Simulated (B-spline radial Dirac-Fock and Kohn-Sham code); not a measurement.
**X-ray form factors of californium in several charge states**

Calculated with a radial finite-basis atomic code, using Dirac-Fock densities.

Configurations: Cf⁷⁸⁺ [Ar] 3d2; Cf⁸⁰⁺ [Ne] 3s2 3p6; Cf⁸¹⁺ [Ne] 3s2 3p5. The first column is f₀ of Cf⁷⁸⁺, the others are differences from it.

| s (Å⁻¹) | Cf⁷⁸⁺ | Δ Cf⁸⁰⁺ | Δ Cf⁸¹⁺ |
| --- | --- | --- | --- |
| 0 | 20.000 | -2.000 | -3.000 |
| 0.1 | 19.984 | -1.997 | -2.996 |
| 0.2 | 19.938 | -1.990 | -2.984 |
| 0.3 | 19.860 | -1.977 | -2.964 |
| 0.4 | 19.753 | -1.959 | -2.936 |
| 0.5 | 19.616 | -1.937 | -2.900 |
| 0.7 | 19.257 | -1.878 | -2.807 |
| 0.9 | 18.794 | -1.803 | -2.688 |
| 1.1 | 18.240 | -1.713 | -2.546 |
| 1.4 | 17.268 | -1.557 | -2.299 |
